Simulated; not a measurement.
The numbers below are computed, except where a source is named.
Species: Au4+. Configuration: [Xe] 4f14 5d7 (the NIST ground configuration).

Code: a radial shooting solver on a logarithmic mesh with Libxc functionals. Model: scalar-relativistic Kohn-Sham, RPBE, spin-polarised, spherical densities, finite nucleus; open shells are filled with parallel spins first (spin-orbit coupling, left out, can overturn this in heavy ions); Fermi nuclear charge, rms radius 5.4371 fm.

Energy parts (eV):
part                       energy
total                  -517128.41
kinetic                 578296.08
electron-nucleus      -1282559.05
Hartree                 196960.49
exchange-correlation     -9825.93

Orbitals (lengths in bohr, moments of r in powers of bohr):
orbital  occ.  eigenvalue (eV)      <r>
1s down     1        -80797.10  0.01687
1s up       1        -80797.10  0.01687
2s up       1        -14300.77  0.07113
2s down     1        -14300.51  0.07113
2p up       3        -12373.53  0.06424
2p down     3        -12373.32  0.06424
3s up       1        -3415.858   0.1838
3s down     1        -3415.763   0.1838
3p up       3        -2856.559   0.1851
3p down     3        -2856.451   0.1851
3d up       5        -2258.357   0.1677
3d down     5        -2258.168   0.1677
4s up       1        -782.8598   0.4070
4s down     1        -782.6149   0.4071
4p up       3        -599.3745   0.4335
4p down     3        -599.1511   0.4335
4d up       5        -378.8333   0.4583
4d down     5        -378.5736   0.4582
5s up       1        -161.1258   0.9232
5s down     1        -159.3762   0.9195
4f up       7        -134.0064   0.4984
4f down     7        -133.6285   0.4971
5p up       3        -112.1099    1.056
5p down     3        -109.9401    1.052
5d up       5         -55.9880    1.378
5d down     2         -53.5337    1.386

The highest occupied level is 5d down at -53.534 eV. Summed over all electrons, <r^2> = 33.67 bohr^2, which gives a Langevin (diamagnetic) susceptibility term of -26.7 x 10^-6 cm^3/mol. Spin moment in Bohr magnetons: 3. The spin density at the nucleus is -20.32 e/bohr^3 (1s -0.19, 2s -2.57, 3s 0.08, 4s 3.08, 5s -20.71). The electron density at the nucleus is 2.303e+06 e/bohr^3 (large components only). For comparison, the ionisation energy in NIST's Atomic Spectra Database is 60 eV (theoretical). In exact Kohn-Sham theory the highest level is minus the ionisation energy, but local and semilocal functionals leave it too shallow, through self-interaction and a potential that decays too fast; potentials with the right tail come closer.

Time and hardware: the run behind this took 0.27 s (wall time) on one thread (processor not recorded).
